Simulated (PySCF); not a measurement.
CHOS (SMILES [OH+]=C=S), charge +1, singlet, at a GFN2-xTB geometry. Base run: PySCF with MP2/3-21G.

The PySCF input:
```python
from pyscf import gto, scf, mp

mol = gto.Mole()
mol.atom = '''
    O    -1.55944818   -0.23917576    0.38088567
    C    -0.38452733   -0.02032705    0.12187927
    S     1.05737168    0.10896489   -0.29674929
    H    -2.13519739    0.29193014    0.96962766
'''
mol.basis = '3-21g'
mol.charge = 1
mol.verbose = 4
mol.build()

mf = scf.RHF(mol)
mf.kernel()

pt = mp.MP2(mf)
pt.kernel()
print('E(MP2) = %.10f' % pt.e_tot)
```

Variants of this job, named by their change:

```tsv
change	ΔE vs base (eV)	SCF-reference <S^2>	SCF cycles
base	0.00	0.000	11
charge = 3; multiplicity = 1	46.11	0.000	11
charge = 2; multiplicity = 4	23.23	3.831	15
charge = 1; multiplicity = 5	10.53	6.037	14
charge = 0; multiplicity = 2	-4.90	0.766	15
charge = 2; multiplicity = 2	19.11	1.115	18
charge = 1; multiplicity = 3	5.38	2.019	14
reference = unrestricted	0.00	0.000	11
```

Open shells are given as the SCF converged; they aren't shown to be the lowest states, and a large step between rows can be another state.

All states are at the same geometry, so the differences are vertical. Another spin state of an ion may lie lower. Anions depend strongly on diffuse functions, and one that lies above the neutral species isn't bound at this level. A row whose <S^2> is well above S(S+1) is a mixture of spin states.
